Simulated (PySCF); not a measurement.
C$_{4}$H$_{5}$N, charge +1, doublet, at a GFN2-xTB geometry (a state made from the parent by changing its charge; the spin is typed, not shown lowest).

The PySCF input:
```python
from pyscf import gto, scf, dft

mol = gto.Mole()
mol.atom = '''
    C    -0.063572   -1.136441    0.441259
    C    -1.156806   -0.371988    0.116937
    C    -0.662896    0.875770   -0.357278
    N     0.686453    0.848480   -0.313982
    C     1.088914   -0.349198    0.162419
    H    -0.051729   -2.136453    0.831187
    H    -2.193538   -0.638775    0.195791
    H    -1.220052    1.730589   -0.703833
    H     1.299456    1.606173   -0.594367
    H     2.126847   -0.609758    0.289068
'''
mol.basis = '6-31g*'
mol.charge = 1
mol.spin = 1
mol.verbose = 4
mol.build()

mf = dft.UKS(mol)
mf.xc = 'pbe'
mf.kernel()
```

Question: What does this run give for the Mulliken (on the basis functions themselves) charges in atom order, total energy?

Answer: 
```json
{
 "Mulliken (on the basis functions themselves) charges in atom order": "C1 -0.13, C2 -0.13, C3 0.13, N4 -0.48, C5 0.13, H6 0.25, H7 0.25, H8 0.28, H9 0.41, H10 0.28",
 "total_energy": "-209.6049 Eh"
}
```

These values belong to the state on which the SCF converged, which isn't shown to be the lowest.
